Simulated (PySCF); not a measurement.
CH4ClFOSi2, SMILES O=C([SiH3])[Si@@H](F)Cl. Atoms are numbered in the order given.

```xyz
10

O      2.2918     0.3959     0.2534
C      1.1956    -0.0924     0.0187
Si     0.9787    -2.0362     0.0442
Si    -0.2997     1.0976    -0.2631
F     -0.8242     0.9491    -1.7931
Cl    -1.7888     0.4108     0.9916
H      2.1673    -2.6358    -0.6117
H      0.9135    -2.4495     1.4706
H     -0.2718    -2.4289    -0.6569
H      0.0049     2.5161     0.0046
```
Charge 0, spin multiplicity 1.

Geometry optimised at TPSSh-D3(BJ)/def2-SVP. The structure was generated by enumeration; whether it is a known compound was not checked. One conformer was computed; it need not be the lowest.

Two levels are set side by side: PBE/pcSseg-1 (PySCF) and B3LYP/pcSseg-1 (PySCF). GIAO shifts against CFCl3 (¹⁹F), H2O (¹⁷O), HCl (³⁵Cl), TMS (²⁹Si), TMS (¹H), TMS (¹³C) at the same level; non-relativistic, no solvent, atoms listed together averaged. Without spin–orbit terms, shifts of atoms bonded to Cl or Br come out too high at both levels. Differences are taken from unrounded values.

```tsv
quantity	B3LYP
δ(¹⁷O) of O1 (ppm)	1143.7
δ(¹³C) of C2 (ppm)	298.5
δ(²⁹Si) of Si3 (ppm)	-87.1
δ(²⁹Si) of Si4 (ppm)	-38.6
δ(¹⁹F) of F5 (ppm)	-171.2
δ(³⁵Cl) of Cl6 (ppm)	55.9
δ(¹H) of H10 (ppm)	4.93
```

### Question
What does PBE give, and how far is it from B3LYP? (An estimate is asked for; the answer gives what the named calculation found.)

### Answer

```
quantity                 PBE  PBE minus B3LYP
--------------------  ------  ---------------
δ(¹⁷O) of O1 (ppm)    1113.8            -29.8
δ(¹³C) of C2 (ppm)     294.7             -3.8
δ(²⁹Si) of Si3 (ppm)   -91.5             -4.4
δ(²⁹Si) of Si4 (ppm)   -36.7              1.9
δ(¹⁹F) of F5 (ppm)    -185.1            -13.8
δ(³⁵Cl) of Cl6 (ppm)    82.2             26.2
δ(¹H) of H10 (ppm)      5.14             0.21
```

Rough cost on one machine, each run with all the roots and properties that it gave: B3LYP against PBE within a factor of 2.
